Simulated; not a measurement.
Values are calculated unless marked as measured or tabulated.
Correlation energies from several functionals, in hartree. Species: Au [Xe] 4f14 5d10 6s1; Np25+ [Xe] 4f14; Ag [Kr] 4d10 5s1; Au+ [Xe] 4f14 5d10. Level of theory: non-relativistic Kohn-Sham, exchange-only PBE, spin-polarised, spherical densities, point nucleus (a radial shooting solver on a logarithmic mesh with Libxc functionals). Every spin shell is full or empty, so the densities are truly spherical. Functionals are evaluated on that one density, not self-consistently.

| functional | Au | Np25+ | Ag | Au+ |
|---|---|---|---|---|
| PW92 | -8.2013 | -8.0551 | -4.4384 | -8.1706 |
| PZ | -8.2074 | -8.0732 | -4.4359 | -8.1768 |
| Chachiyo | -8.1104 | -7.9905 | -4.3782 | -8.0807 |
| P86 | -5.4260 | -5.1593 | -2.7987 | -5.4013 |
| AM05 | -7.7262 | -7.6029 | -4.1298 | -7.6990 |
| OP (B88) | -4.1957 | -3.8975 | -2.2922 | -4.1822 |
| revTPSS | -4.8678 | -4.5294 | -2.5013 | -4.8496 |
| SCAN | -4.8719 | -4.5341 | -2.4737 | -4.8447 |
| r2SCAN | -4.8858 | -4.5471 | -2.4877 | -4.8577 |
| B95 | -5.9779 | -5.9124 | -2.9923 | -5.9627 |
| Tao-Mo | -4.7206 | -4.4115 | -2.3831 | -4.7046 |

Run times: 4 timed runs behind this took 0.33 to 0.57 s of wall time each, on one thread (processor not recorded).
